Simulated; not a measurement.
Db IV, configuration [Rn] 5f14 6d1.25 7s0.75 (fractional occupations, a model configuration). All-electron calculation, Dirac Kohn-Sham, PBEsol, spin-unpolarised, spherical densities, point nucleus; open shells are shared between the two j in proportion to 2j + 1. Program: a radial shooting solver on a logarithmic mesh with Libxc functionals.

Normalised radial functions P(r) = r R(r) (large component), r in bohr:

| r | 6p3/2 |
|---|---|
| 0.001212 | 0.0030 |
| 0.001928 | 0.0068 |
| 0.003067 | 0.0151 |
| 0.004877 | 0.0322 |
| 0.007757 | 0.0646 |
| 0.01234 | 0.1167 |
| 0.01962 | 0.1756 |
| 0.0312 | 0.1808 |
| 0.04963 | 0.0328 |
| 0.07893 | -0.2191 |
| 0.1255 | -0.1508 |
| 0.1996 | 0.3098 |
| 0.3175 | 0.0650 |
| 0.505 | -0.5198 |
| 0.8032 | 0.2651 |
| 1.277 | 0.9848 |
| 2.032 | 0.5701 |
| 3.231 | 0.1014 |
| 5.139 | 0.0038 |
| 8.173 | 0.0000 |

6p3/2: eigenvalue -60.122 eV, 4 radial nodes at r = 0.0528, 0.147, 0.330, 0.723 bohr, <r> = 1.46 bohr, 90 % of the charge inside 2.10 bohr.

Timing: the run behind this took 0.19 s (wall time) on one thread (processor not recorded).
